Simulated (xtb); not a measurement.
C₃H₈N, charge -1, singlet, geometry from GFN2-xTB (a state made from the parent by changing its charge). Base run: GFN1-xTB in xtb.

Input for xtb:
```
$ xtb mol.xyz --gfn 1 --chrg -1 --uhf 0 --json

# file mol.xyz
12

C      1.49656741     0.65737839     0.26214339
C      0.61023870    -0.58556102    -0.14877803
N     -0.64451027    -0.33232334    -0.69933552
C     -1.56765804     0.11016629     0.25612511
H      2.47787477     0.33959741     0.62663103
H      1.62968732     1.30947445    -0.59978361
H      0.99771043     1.22067626     1.04843187
H      1.20936784    -1.15145308    -0.88689697
H      0.58127136    -1.22689797     0.80281889
H     -1.41794612     1.16460312     0.67191495
H     -1.62321626    -0.53509755     1.19684204
H     -2.57806597     0.11345894    -0.18155247
```

Variants of this job, named by their change:

```
change                         ΔE vs base (eV)  SCF cycles
-----------------------------  ---------------  ----------
base                                      0.00           9
charge = 0; multiplicity = 2              6.01           9
charge = -1; multiplicity = 3             5.27          19
charge = -2; multiplicity = 2             4.94          17
charge = 0; multiplicity = 4             14.48          21
charge = 1; multiplicity = 1             19.82          10
charge = -1; multiplicity = 5            13.92          20
```

All states are at the same geometry, so the differences are vertical. In GFN-xTB differences between charges lack an empirical shift and aren't ionisation energies, and spin states lack spin polarisation.
